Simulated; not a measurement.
Species: CH2N (charge 0, doublet). 
Geometry from a B3LYP-D3(BJ)/def2-TZVP optimisation:
```xyz
4

N      0.6782     0.2132     0.1933
C     -0.4611    -0.1449    -0.1314
H     -0.6437    -1.1146    -0.6137
H     -1.3376     0.4917     0.0492
```
Charge 0, spin multiplicity 2.

Quantity: vertical electron affinity (to the singlet state of charge -1; a negative value means that the extra electron is unbound and the number depends on the basis; each state is the SCF solution reached for its spin; the UHF <S^2> is 0.93 for the doublet (pure: 0.75)), in eV. Conventions: valence correlation only, UHF/UKS for unpaired electrons, spin-orbit terms neglected. Non-relativistic. Only the aug- sets hold the full diffuse shells that anions need, so the other rows hang on the basis. CBS marks a two-point X^-3 extrapolation of the correlation energy; Hartree-Fock from the larger set. The bracket is a focal-point correction in the basis named.

```tsv
level	program	vertical electron affinity (eV)
HF/def2-SVPD	unnamed code	-1.37
HF/aug-cc-pVTZ	unnamed code	-1.24
HF/aug-cc-pVQZ	unnamed code	-1.24
HF/def2-QZVPPD	unnamed code	-1.26
r2SCAN/def2-TZVPD	unnamed code	0.11
B3LYP/def2-TZVPD	unnamed code	0.31
PBE0/def2-TZVPD	unnamed code	0.16
B2PLYP/def2-TZVPD	unnamed code	0.25
RI-MP2/def2-TZVPPD	unnamed code	0.64
SCS-MP2/aug-cc-pVTZ	unnamed code	0.70
SCS-MP2/def2-QZVPPD	unnamed code	0.71
CCSD/aug-cc-pVDZ	unnamed code	0.04
RI-MP2/CBS(aug-cc-pVTZ,aug-cc-pVQZ)+[CCSD(T)-MP2]/aug-cc-pVTZ	unnamed code	0.41
RI-MP2/CBS(def2-TZVPPD,def2-QZVPPD)+[CCSD(T)-MP2]/def2-QZVPPD	unnamed code	0.34
CCSD(T)/CBS(def2-TZVPPD,def2-QZVPPD)	unnamed code	0.33
```
